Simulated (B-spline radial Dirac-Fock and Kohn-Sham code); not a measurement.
# Radiative decay of the L3 hole in Rn⁵⁺

System: the Rn⁵⁺ ion in the configuration [Xe] 4f14 5d10 6s2 6p1.

Calculated with a radial finite-basis atomic code, using one-electron (LDA, Dirac) transition rates at Dirac-Fock energies.

```
 line  multipole  energy (eV)  width (meV)  share (%)
L3-M1         E1      10128.5          109       4.18
L3-M2         E2      10453.9         1.33     0.0513
L3-M3         E2      11074.8         1.20     0.0463
L3-M4         E1      11596.9          203       7.83
L3-M5         E1      11724.9         1790       68.9
L3-N1         E1      13513.3         27.4       1.06
L3-N4         E1      14046.8         38.8       1.50
L3-N5         E1      14076.1          353       13.6
L3-N7         E2      14388.7         2.17     0.0836
L3-O1         E1      14396.9         6.49      0.250
L3-O4         E1      14564.7         6.30      0.243
L3-O5         E1      14569.1         57.2       2.20
L3-P1         E1      14601.2         1.36     0.0522
```

The listed lines hold 100.0 % of the radiative rate. The radiative width is 2.60 eV in the length form and 2.63 eV in the velocity form; the two differ because the transition energies are not eigenvalue differences of the potential that gave the orbitals.
